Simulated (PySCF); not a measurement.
PySCF job for AlClFHO, SMILES [Cl][Al]([F])[OH], PBE/def2-TZVPD. Coordinates come from a PBE0-D3(BJ)/def2-SVP optimisation. One conformer was computed; it need not be the lowest.

```python
import numpy as np
from pyscf import gto, scf, dft, lo
from pyscf.data import radii
from pyscf.prop.polarizability import rks as pol

mol = gto.M(
    atom='''
    Al    0.02707797   -0.40911275   -0.00000000
    F     1.51448175   -1.13513031    0.00000000
    Cl   -0.08048569    1.66230815    0.00000000
    O    -1.39420120   -1.30763178    0.00000000
    H    -1.46048309   -2.26354577   -0.00000000
    ''',
    basis='def2-TZVPD',
    charge=0,
    spin=0,
    symmetry=True,
    max_memory=1600,
    verbose=4,
)
mf = dft.RKS(mol, xc='pbe').density_fit(auxbasis='def2-universal-jkfit')
mf.grids.level = 3
mf.conv_tol = 1e-10
mf.max_cycle = 100
mf.kernel()
mf.analyze()

# [left out here: the lines that compute and print the populations, bond orders and multipoles]
```

Program output:

```
PySCF version 2.14.0

[INPUT] verbose = 4
[INPUT] num. atoms = 5
[INPUT] num. electrons = 48
[INPUT] charge = 0
[INPUT] spin (= nelec alpha-beta = 2S) = 0
[INPUT] symmetry True subgroup None
[INPUT] Mole.unit = angstrom
[INPUT] Symbol           X                Y                Z      unit          X                Y                Z       unit  Magmom
[INPUT]  1 Al     0.027077970000  -0.409112750000   0.000000000000 AA    0.051169947309  -0.773111051568   0.000000000000 Bohr   0.0
[INPUT]  2 F      1.514481750000  -1.135130310000   0.000000000000 AA    2.861955728152  -2.145085401593   0.000000000000 Bohr   0.0
[INPUT]  3 Cl    -0.080485690000   1.662308150000   0.000000000000 AA   -0.152095911047   3.141307138132   0.000000000000 Bohr   0.0
[INPUT]  4 O     -1.394201200000  -1.307631780000   0.000000000000 AA   -2.634658430540  -2.471065935978   0.000000000000 Bohr   0.0
[INPUT]  5 H     -1.460483090000  -2.263545770000   0.000000000000 AA   -2.759913049659  -4.277481575718   0.000000000000 Bohr   0.0

nuclear repulsion = 197.868840685579
point group symmetry = Cs
symmetry origin: [-2.36215771e-09  1.11022302e-16  0.00000000e+00]
symmetry axis x: [1.00000000e+00 2.91201335e-09 0.00000000e+00]
symmetry axis y: [-2.91201335e-09  1.00000000e+00  0.00000000e+00]
symmetry axis z: [0. 0. 1.]
num. orbitals of irrep A' = 121
num. orbitals of irrep A" = 57
number of shells = 64
number of NR pGTOs = 262
number of NR cGTOs = 178
basis = def2-TZVPD
ecp = {}


[settings echo left out]
init E= -878.258920770573
HOMO (A') = -0.357701530628336  LUMO (A') = -0.10465623254494  gap/eV = 6.88571
cycle= 1 E= -877.887204389704  delta_E= 0.372  |g|= 1.14  |ddm|= 2.22
HOMO (A') = -0.115685782087063  LUMO (A') = -0.0445033873323268  gap/eV = 1.93697
cycle= 2 E= -876.601592757817  delta_E= 1.29  |g|= 2.74  |ddm|= 2.39
HOMO (A') = -0.271020418718116  LUMO (A') = -0.0805411199306292  gap/eV = 5.18321
cycle= 3 E= -878.092040146954  delta_E= -1.49  |g|= 0.289  |ddm|= 1.84
[...]
MO #109 (A" #34), energy= 1.85989809767192 occ= 0
MO #110 (A' #76), energy= 1.86303396644445 occ= 0
MO #111 (A" #35), energy= 1.88088115510373 occ= 0
MO #112 (A' #77), energy= 1.91253954759221 occ= 0
MO #113 (A' #78), energy= 1.93784774182264 occ= 0
MO #114 (A" #36), energy= 1.95883284592116 occ= 0
MO #115 (A' #79), energy= 1.99070944291606 occ= 0
MO #116 (A" #37), energy= 1.99758851456173 occ= 0
MO #117 (A' #80), energy= 1.99780764985319 occ= 0
MO #118 (A" #38), energy= 2.07703938580064 occ= 0
MO #119 (A' #81), energy= 2.10309429641476 occ= 0
MO #120 (A" #39), energy= 2.1143273592838 occ= 0
MO #121 (A' #82), energy= 2.19137943855824 occ= 0
MO #122 (A" #40), energy= 2.20758320008632 occ= 0
MO #123 (A' #83), energy= 2.23183503852353 occ= 0
MO #124 (A' #84), energy= 2.23787400274657 occ= 0
MO #125 (A" #41), energy= 2.26551915967722 occ= 0
MO #126 (A" #42), energy= 2.31496581835819 occ= 0
MO #127 (A' #85), energy= 2.31802780226166 occ= 0
MO #128 (A' #86), energy= 2.33025288205182 occ= 0
MO #129 (A" #43), energy= 2.3581316455122 occ= 0
MO #130 (A' #87), energy= 2.40088191664474 occ= 0
MO #131 (A' #88), energy= 2.48471130172522 occ= 0
MO #132 (A' #89), energy= 2.48482347159872 occ= 0
MO #133 (A' #90), energy= 2.63511701112115 occ= 0
MO #134 (A" #44), energy= 2.72005604714624 occ= 0
MO #135 (A' #91), energy= 2.73116579415993 occ= 0
MO #136 (A' #92), energy= 2.82555298988838 occ= 0
MO #137 (A' #93), energy= 2.93362267746335 occ= 0
MO #138 (A' #94), energy= 3.05793351992585 occ= 0
MO #139 (A" #45), energy= 3.31862071517552 occ= 0
MO #140 (A' #95), energy= 3.37937717362239 occ= 0
MO #141 (A' #96), energy= 3.56458503798837 occ= 0
MO #142 (A' #97), energy= 3.70224664815162 occ= 0
MO #143 (A' #98), energy= 3.80331493841125 occ= 0
MO #144 (A' #99), energy= 4.17359107361099 occ= 0
MO #145 (A" #46), energy= 5.01179443589933 occ= 0
MO #146 (A' #100), energy= 5.03872080051932 occ= 0
MO #147 (A" #47), energy= 5.08137700536624 occ= 0
MO #148 (A' #101), energy= 5.11165617802925 occ= 0
MO #149 (A" #48), energy= 5.30412472283229 occ= 0
MO #150 (A' #102), energy= 5.34545507227048 occ= 0
MO #151 (A' #103), energy= 6.14735634893149 occ= 0
MO #152 (A" #49), energy= 6.30146517251845 occ= 0
MO #153 (A' #104), energy= 6.39794323145985 occ= 0
MO #154 (A" #50), energy= 6.40944423578314 occ= 0
MO #155 (A' #105), energy= 6.63280436470728 occ= 0
MO #156 (A" #51), energy= 6.74048436446335 occ= 0
MO #157 (A' #106), energy= 6.74157248335427 occ= 0
MO #158 (A" #52), energy= 6.75917214866429 occ= 0
MO #159 (A' #107), energy= 6.76900442252226 occ= 0
MO #160 (A" #53), energy= 6.79369138739837 occ= 0
MO #161 (A' #108), energy= 6.80314439962483 occ= 0
MO #162 (A' #109), energy= 6.8239049193571 occ= 0
MO #163 (A' #110), energy= 6.98495830811346 occ= 0
MO #164 (A' #111), energy= 7.97615993841261 occ= 0
MO #165 (A" #54), energy= 8.3210529311899 occ= 0
MO #166 (A' #112), energy= 8.34186304480628 occ= 0
MO #167 (A" #55), energy= 8.38908702973945 occ= 0
MO #168 (A' #113), energy= 8.51120382192244 occ= 0
MO #169 (A' #114), energy= 8.64372319991836 occ= 0
MO #170 (A" #56), energy= 9.11942004783693 occ= 0
MO #171 (A' #115), energy= 9.5106311272412 occ= 0
MO #172 (A' #116), energy= 9.65577830214408 occ= 0
MO #173 (A" #57), energy= 10.6037615998689 occ= 0
MO #174 (A' #117), energy= 10.719769033267 occ= 0
MO #175 (A' #118), energy= 10.9367282388537 occ= 0
MO #176 (A' #119), energy= 25.0231392508048 occ= 0
MO #177 (A' #120), energy= 43.3588498126461 occ= 0
MO #178 (A' #121), energy= 56.7106653100682 occ= 0
 ** Mulliken pop on meta-lowdin orthogonal AOs  **
 ** Mulliken pop  **
pop of  0 Al 1s           1.99996
pop of  0 Al 2s           1.99918
pop of  0 Al 3s           0.54851
pop of  0 Al 4s           0.00815
pop of  0 Al 5s           0.00029
pop of  0 Al 6s           0.00032
pop of  0 Al 2px          1.99978
pop of  0 Al 2py          1.99974
pop of  0 Al 2pz          1.99970
pop of  0 Al 3px          0.37443
pop of  0 Al 3py          0.42822
pop of  0 Al 3pz          0.32222
pop of  0 Al 4px          0.00876
pop of  0 Al 4py          0.01106
pop of  0 Al 4pz          0.00402
pop of  0 Al 5px          0.00034
pop of  0 Al 5py          0.00059
pop of  0 Al 5pz          0.00052
pop of  0 Al 6px          0.00104
pop of  0 Al 6py          0.00061
pop of  0 Al 6pz          0.00009
pop of  0 Al 3dxy         0.00828
pop of  0 Al 3dyz         0.01011
pop of  0 Al 3dz^2        0.00206
pop of  0 Al 3dxz         0.01270
pop of  0 Al 3dx2-y2      0.00813
pop of  0 Al 4dxy         0.00166
pop of  0 Al 4dyz         0.00021
pop of  0 Al 4dz^2        0.00024
pop of  0 Al 4dxz         0.00034
pop of  0 Al 4dx2-y2      0.00199
pop of  0 Al 5dxy         0.00313
pop of  0 Al 5dyz         0.00096
pop of  0 Al 5dz^2        0.00042
pop of  0 Al 5dxz         0.00100
pop of  0 Al 5dx2-y2      0.00281
pop of  0 Al 4f-3         0.00117
pop of  0 Al 4f-2         0.00045
pop of  0 Al 4f-1         0.00065
pop of  0 Al 4f+0         0.00134
pop of  0 Al 4f+1         0.00034
pop of  0 Al 4f+2         0.00054
pop of  0 Al 4f+3         0.00244
pop of  1 F 1s            1.99995
pop of  1 F 2s            1.83980
pop of  1 F 3s            0.00222
pop of  1 F 4s            0.00063
pop of  1 F 5s            0.00066
pop of  1 F 6s            0.00038
pop of  1 F 2px           1.85897
pop of  1 F 2py           1.90181
pop of  1 F 2pz           1.89874
pop of  1 F 3px           0.00130
pop of  1 F 3py           0.00265
pop of  1 F 3pz           0.00308
pop of  1 F 4px           0.00094
pop of  1 F 4py           0.00075
pop of  1 F 4pz           0.00054
pop of  1 F 5px           0.00057
pop of  1 F 5py           0.00095
pop of  1 F 5pz           0.00119
pop of  1 F 3dxy          0.00254
pop of  1 F 3dyz          0.00039
pop of  1 F 3dz^2         0.00096
pop of  1 F 3dxz          0.00152
pop of  1 F 3dx2-y2       0.00211
pop of  1 F 4dxy          0.00086
pop of  1 F 4dyz          0.00027
pop of  1 F 4dz^2         0.00043
pop of  1 F 4dxz          0.00057
pop of  1 F 4dx2-y2       0.00073
pop of  1 F 5dxy          0.00015
pop of  1 F 5dyz          0.00028
pop of  1 F 5dz^2         0.00035
pop of  1 F 5dxz          0.00010
pop of  1 F 5dx2-y2       0.00027
pop of  1 F 4f-3          0.00007
pop of  1 F 4f-2          0.00002
pop of  1 F 4f-1          0.00001
pop of  1 F 4f+0          0.00001
pop of  1 F 4f+1          0.00003
pop of  1 F 4f+2          0.00001
pop of  1 F 4f+3          0.00004
pop of  2 Cl 1s           1.99999
pop of  2 Cl 2s           1.99963
pop of  2 Cl 3s           1.82797
pop of  2 Cl 4s           0.00193
pop of  2 Cl 5s           0.00096
pop of  2 Cl 6s           0.00036
pop of  2 Cl 2px          1.99989
pop of  2 Cl 2py          1.99987
pop of  2 Cl 2pz          1.99989
pop of  2 Cl 3px          1.90972
pop of  2 Cl 3py          1.65304
pop of  2 Cl 3pz          1.88126
pop of  2 Cl 4px          0.00114
pop of  2 Cl 4py          0.00123
pop of  2 Cl 4pz          0.00130
pop of  2 Cl 5px          0.00035
pop of  2 Cl 5py          0.00069
pop of  2 Cl 5pz          0.00036
pop of  2 Cl 6px          0.00028
pop of  2 Cl 6py          0.00013
pop of  2 Cl 6pz          0.00036
pop of  2 Cl 7px          0.00005
pop of  2 Cl 7py          0.00012
pop of  2 Cl 7pz          0.00006
pop of  2 Cl 3dxy         0.00356
pop of  2 Cl 3dyz         0.00417
pop of  2 Cl 3dz^2        0.00239
pop of  2 Cl 3dxz         0.00012
pop of  2 Cl 3dx2-y2      0.00821
pop of  2 Cl 4dxy         0.00054
pop of  2 Cl 4dyz         0.00061
pop of  2 Cl 4dz^2        0.00027
pop of  2 Cl 4dxz         0.00016
pop of  2 Cl 4dx2-y2      0.00077
pop of  2 Cl 5dxy         0.00023
pop of  2 Cl 5dyz         0.00007
pop of  2 Cl 5dz^2        0.00018
pop of  2 Cl 5dxz         0.00015
pop of  2 Cl 5dx2-y2      0.00012
pop of  2 Cl 4f-3         0.00057
pop of  2 Cl 4f-2         0.00001
pop of  2 Cl 4f-1         0.00027
pop of  2 Cl 4f+0         0.00010
pop of  2 Cl 4f+1         0.00001
pop of  2 Cl 4f+2         0.00021
pop of  2 Cl 4f+3         0.00028
pop of  3 O 1s            1.99993
pop of  3 O 2s            1.62486
pop of  3 O 3s            0.00231
pop of  3 O 4s            0.00109
pop of  3 O 5s            0.00063
pop of  3 O 6s            0.00018
pop of  3 O 2px           1.79505
pop of  3 O 2py           1.46625
pop of  3 O 2pz           1.83618
pop of  3 O 3px           0.00376
pop of  3 O 3py           0.00314
pop of  3 O 3pz           0.00484
pop of  3 O 4px           0.00114
pop of  3 O 4py           0.00082
pop of  3 O 4pz           0.00079
pop of  3 O 5px           0.00093
pop of  3 O 5py           0.00053
pop of  3 O 5pz           0.00144
pop of  3 O 3dxy          0.00235
pop of  3 O 3dyz          0.00040
pop of  3 O 3dz^2         0.00204
pop of  3 O 3dxz          0.00183
pop of  3 O 3dx2-y2       0.00325
pop of  3 O 4dxy          0.00066
pop of  3 O 4dyz          0.00027
pop of  3 O 4dz^2         0.00050
pop of  3 O 4dxz          0.00046
pop of  3 O 4dx2-y2       0.00034
pop of  3 O 5dxy          0.00030
pop of  3 O 5dyz          0.00033
pop of  3 O 5dz^2         0.00052
pop of  3 O 5dxz          0.00007
pop of  3 O 5dx2-y2       0.00075
pop of  3 O 4f-3          0.00045
pop of  3 O 4f-2          0.00007
pop of  3 O 4f-1          0.00029
pop of  3 O 4f+0          0.00013
pop of  3 O 4f+1          0.00009
pop of  3 O 4f+2          0.00002
pop of  3 O 4f+3          0.00012
pop of  4 H 1s            0.62264
pop of  4 H 2s            0.00544
pop of  4 H 3s            0.00589
pop of  4 H 2px           0.00269
pop of  4 H 2py           0.00103
pop of  4 H 2pz           0.00302
pop of  4 H 3px           0.00069
pop of  4 H 3py           0.00020
pop of  4 H 3pz           0.00044
 [note: PySCF takes these on meta-Lowdin orbitals]
 ** Mulliken atomic charges  **
charge of    0Al =      1.23153
charge of    1F =     -0.52681
charge of    2Cl =     -0.30358
charge of    3O =     -0.75910
charge of    4H =      0.35797
Dipole moment(X, Y, Z, Debye): -0.70366, -1.44276,  0.00000
Mulliken charges [ 0.4837 -0.2583 -0.1821 -0.3296  0.2863] spin [0. 0. 0. 0. 0.]
lowdin charges [-0.0662 -0.1722  0.3435 -0.139   0.034 ] spin [0. 0. 0. 0. 0.]
meta_lowdin charges [ 1.2315 -0.5268 -0.3036 -0.7591  0.358 ] spin [0. 0. 0. 0. 0.]
IAO charges [ 1.3099 -0.5498 -0.3318 -0.808   0.3797] spin [0. 0. 0. 0. 0.]
bond order Al1-F2: Mayer 1.069, Wiberg (Lowdin) 1.721
bond order Al1-Cl3: Mayer 1.221, Wiberg (Lowdin) 2.018
bond order F2-Cl3: Mayer 0.005, Wiberg (Lowdin) 0.194
bond order Al1-O4: Mayer 1.272, Wiberg (Lowdin) 1.645
bond order F2-O4: Mayer 0.006, Wiberg (Lowdin) 0.188
bond order Cl3-O4: Mayer -0.008, Wiberg (Lowdin) 0.226
bond order Al1-H5: Mayer 0.025, Wiberg (Lowdin) 0.170
bond order O4-H5: Mayer 0.916, Wiberg (Lowdin) 1.273
dipole / D [-0.7037 -1.4428  0.    ] traceless quadrupole (Buckingham) / D A [[-7.8397  4.9213  0.    ]
 [ 4.9213  3.6379  0.    ]
 [ 0.      0.      4.2019]]
ESP charges [ 1.0318 -0.4269 -0.2577 -0.7701  0.4228]
Isotropic polarizability 42.5406001575
Polarizability anisotropy 11.1205589566
 [note: PySCF takes this from the diagonal elements only; the xy element, 1.16 bohr^3 in this frame, is left out, so the full anisotropy is slightly larger]
```

The calculation finished and met its thresholds.
